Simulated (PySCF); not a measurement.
Species: C2H4ClFO2S.
Cartesian coordinates in Å at the GFN2-xTB level; atoms count from 1:
```xyz
11
C2H4ClFO2S angstrom
C     -1.1901   -0.5415   -0.2806
C     -0.3448    0.6843   -0.1163
F     -0.0500    1.3009   -1.2840
S      1.2859    0.1508    0.5578
O      2.1872    1.2480    0.6479
O      1.0519   -0.6493    1.7163
Cl     1.9673   -1.0787   -0.9005
H     -1.1909   -1.0841    0.6613
H     -0.7692   -1.1741   -1.0597
H     -2.2128   -0.2844   -0.5513
H     -0.7291    1.4306    0.5832
```

The calculation used TDDFT PBE0/def2-SVPD, vertical, gas phase, core orbitals frozen in the response in PySCF.

Ground-to-excited transition dipoles (e·a0, same axes as the geometry; the sign carries no meaning), for the states with f of 0.002 or more among the lowest 7:

| state | E (eV) | μx | μy | μz |
| --- | --- | --- | --- | --- |
| S1 | 5.892 | 0.070 | 0.162 | -0.066 |
| S2 | 6.379 | 0.466 | -0.370 | -0.247 |
| S3 | 6.614 | 0.095 | 0.058 | -0.077 |
| S4 | 6.666 | 0.272 | -0.115 | 0.075 |
| S5 | 7.618 | 0.066 | 0.167 | 0.000 |
| S6 | 7.839 | -0.181 | 0.355 | 0.536 |
| S7 | 8.118 | 0.316 | -0.253 | -0.237 |

Q: Work out the oscillator strengths.

A: f = (2/3) ΔE |μ|² with ΔE in hartree (27.2114 eV).

| state | \|μ\|² (au) | \|μ\| (D) | f |
| --- | --- | --- | --- |
| S1 | 0.035 | 0.48 | 0.005 |
| S2 | 0.415 | 1.64 | 0.065 |
| S3 | 0.018 | 0.34 | 0.003 |
| S4 | 0.093 | 0.77 | 0.015 |
| S5 | 0.032 | 0.46 | 0.006 |
| S6 | 0.447 | 1.70 | 0.086 |
| S7 | 0.220 | 1.19 | 0.044 |

Q: Which bond between heavy atoms lies closest to the direction of the S6 transition dipole?

A: S4–Cl7, at 7° from it; next C2–F3 at 59°.

Q: What angle do the transition dipoles of S2 and S6 make?

A: |cos θ| = |μa·μb| / (|μa| |μb|) = 0.81, so θ ≈ 36° (taken between 0 and 90°, since the signs are arbitrary).

Q: What peak molar absorption coefficient would the strongest computed level give as a lone Gaussian band 0.5 eV wide at half height?

A: ε(max) = 2.175×10⁸ f / FWHM, with the width in cm⁻¹. S6: 2.175×10⁸ × 0.0858 / 4033 ≈ 4600 L mol⁻¹ cm⁻¹.

One conformer stands for the species.

The TDDFT PBE0/def2-SVPD run behind this (11 atoms in its input) took 30 s of wall time on one thread of Arm Neoverse V1, with a peak memory of 0.82 GiB. The host was shared with other jobs, which can slow a run.
